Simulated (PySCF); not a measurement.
B(H)(NHMe)(OMe) (C2H8BNO), SMILES CNBOC.

Geometry optimised at PBE-D3(BJ)/def2-SVP. The structure was generated by enumeration, and PubChem lists no compound with its InChIKey, so it may never have been made. Other conformers were not sampled.

Two levels are set side by side: PBE/def2-TZVP (PySCF) and M06-2X/def2-TZVP (PySCF). Same geometry, gas phase. Differences are taken from unrounded values.

```json
[
 {"quantity": "orbital gap (eV)", "M06-2X": "10.06"},
 {"quantity": "highest occupied level (eV)", "M06-2X": "-8.59"},
 {"quantity": "lowest empty level (eV)", "M06-2X": "1.47"},
 {"quantity": "dipole moment (D)", "M06-2X": "2.53"},
 {"quantity": "mean polarisability (bohr³)", "M06-2X": "51.8"}
]
```

**Question.** What does PBE give, and how far is it from M06-2X? (Estimate from the structure and the level; the computed values follow.)

**Answer.** 
| quantity | PBE | PBE minus M06-2X |
|---|---|---|
| orbital gap (eV) | 5.94 | -4.12 |
| highest occupied level (eV) | -5.84 | 2.75 |
| lowest empty level (eV) | 0.10 | -1.37 |
| dipole moment (D) | 2.55 | 0.01 |
| mean polarisability (bohr³) | 55.2 | 3.4 |

Without exact exchange PBE keeps part of each electron's self-repulsion, which lifts occupied levels and narrows the gap. Loosely held outer electrons make PBE densities more polarisable. Differences between two approximate levels are no errors against the true value.

Rough cost on one machine, each run with all the roots and properties that it gave: M06-2X against PBE about 4 times.
